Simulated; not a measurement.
**The HOMO–LUMO gap down a group: B to Ga**

Gas-phase molecules, one atom swapped for its congeners: C3H5BCl2 `C=CCB(Cl)Cl`; C3H5AlCl2 `C=C[CH2][Al]([Cl])[Cl]`; C3H5Cl2Ga `C=C[CH2][Ga]([Cl])[Cl]`. All are singlets with charge 0.

Shapes, held fixed at every level: PBE0-D4/def2-TZVP. Flexible molecules stand in one conformer, not always the lowest. Programs: an electronic-structure code. Values in eV.

```json
{"level": "SPW92/def2-TZVPP", "C3H5BCl2": "4.00", "C3H5Cl2Ga": "4.68"}
{"level": "PBE-D4/def2-TZVPP", "C3H5BCl2": "4.08", "C3H5Cl2Ga": "4.84"}
{"level": "r2SCAN-D4/def2-TZVPP", "C3H5BCl2": "4.58", "C3H5Cl2Ga": "5.28"}
{"level": "B3LYP-D4/def2-TZVPP", "C3H5BCl2": "5.77", "C3H5Cl2Ga": "6.31"}
{"level": "PBE0-D4/def2-TZVPP", "C3H5BCl2": "6.16", "C3H5Cl2Ga": "6.78"}
{"level": "r2SCAN0-D4/def2-TZVPP", "C3H5BCl2": "6.48", "C3H5Cl2Ga": "7.06"}
{"level": "wB97X-V/def2-TZVPP", "C3H5BCl2": "10.73", "C3H5Cl2Ga": "11.10"}
```

Task: Estimate the column for C3H5AlCl2 from its neighbours.

Result: The mean of the neighbours at wB97X-V/def2-TZVPP is 10.91 eV, against 10.56 from the run: the member lies nearer B. All rows: SPW92/def2-TZVPP 4.18; PBE-D4/def2-TZVPP 4.25; r2SCAN-D4/def2-TZVPP 4.68; B3LYP-D4/def2-TZVPP 5.82; PBE0-D4/def2-TZVPP 6.24; r2SCAN0-D4/def2-TZVPP 6.50; wB97X-V/def2-TZVPP 10.56 eV. At wB97X-V/def2-TZVPP the HOMO–LUMO gap isn't monotonic: it is largest for Ga and smallest for Al (11.10 and 10.56 eV). 1 of 7 levels show this order throughout; 1 agree on the largest and the smallest. Relativity is left out for Ga. Orbital gaps aren't excitation energies, and the LUMO depends on the basis.

Cost: 21 timed runs behind this (inputs of 11 atoms) took 1.8 to 15 s of wall time each (median 6.5 s), on 4 threads of Arm Neoverse V1 or Arm Neoverse V2 (where recorded). Among them: PBE-D4/def2-TZVPP single point (3 runs), 2.9 to 5.5 s each; r2SCAN-D4/def2-TZVPP single point (3 runs), 5.5 to 9 s each; B3LYP-D4/def2-TZVPP single point (3 runs), 6 to 12 s each; wB97X-V/def2-TZVPP single point (3 runs), 8 to 15 s each. This isn't a like-for-like benchmark. Some hosts were shared, and the program was a development build.
